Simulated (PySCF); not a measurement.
**[RaCl3(H2O)]− at several levels of theory**

Computed with PySCF 2.14.0 (density fitting, no spin-orbit coupling) at the geometry relaxed with PBE0:

```xyz
7
[RaCl3(H2O)]− (singlet; a saddle point, relaxed within its symmetry)
Ra    0.3958    0.2145   -0.2145
Cl    1.8718    2.0227    1.5515
Cl   -2.4722   -0.4335    0.4335
Cl    1.8718   -1.5515   -2.0227
O    -1.7656    1.6358   -1.6358
H    -2.1845    1.8044   -0.7752
H    -2.1845    0.7752   -1.8044
```

```tsv
level	basis	state	HOMO (eV)	gap (eV)	charge on Ra1 (e)	dipole about the centre of mass (D)	largest force component (eV/Å)
PBE0	Ra CRENBL with ECP78, Cl def2-SVP, O def2-SVP, H def2-SVP	singlet	-3.50	5.82	0.75	2.66	0.04
TPSS	the same	singlet	-2.29	4.23	0.68	2.64	0.49
```

Charges are Mulliken's, which hang on the basis. The relaxation used the grid (50, 194), these runs (75, 302) or, all-electron (x2c bases, spin-free X2C Hamiltonian), (99, 590).

Question: What does wB97X with Ra CRENBL with ECP78, Cl def2-SVP, O def2-SVP, H def2-SVP give here?

Answer: state singlet, HOMO (eV) -5.81, gap (eV) 9.64, charge on Ra1 (e) 0.80, dipole about the centre of mass (D) 2.76, largest force component (eV/Å) 0.08. Time: 13 s on 2 threads of AMD EPYC 7R43 64-Core Processor (Zen 3) (shared host), from an already converged density.

In the first row's basis the gap widens with exact exchange: 4.2 eV for TPSS (none); 5.8 eV for PBE0 (a fixed share); 9.6 eV for wB97X (rising or full at long range).
